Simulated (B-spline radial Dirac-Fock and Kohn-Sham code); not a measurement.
# Fm⁴⁴⁺: scattering cross sections and density moments

System: the Fm⁴⁴⁺ ion, [Kr] 4d10 4f10.

Level of theory: relativistic Hartree-Fock (Dirac-Fock) wave functions, averaged over the configuration; a B-spline atomic structure program.

- Sum of ⟨r⟩: 10.80 bohr
- Sum of ⟨r²⟩: 3.039 bohr²
- Sum of ⟨1/r⟩: 853.91 per bohr
- Langevin diamagnetic susceptibility: -2.41 × 10⁻⁶ cm³/mol
- Lamb shielding (α²/3)Σ⟨1/r⟩: 15160 ppm

Coherent scattering is the Thomson cross section weighted by f₀², without anomalous dispersion; incoherent scattering is Klein-Nishina weighted by S. The Lamb formula is the non-relativistic shielding expression. Electron correlation is left out. A dash stands where the photon energy is too low for the impulse approximation behind that column.

```
hν (keV)  coherent (b)  incoherent (b)  incoherent per electron (b)
       1          2081               –                            –
       2          2065               –                            –
  8.0478          1780               –                            –
      10          1645               –                            –
      20         995.1           7.358                        0.131
      30         624.1           10.99                        0.196
      50         320.8           15.66                        0.280
     500         6.556           15.31                        0.273
```

Incoherent scattering overtakes coherent scattering between 50 and 500 keV.

Values without a named source are computed, but for edge energies of neutral atoms, which are taken from tables.
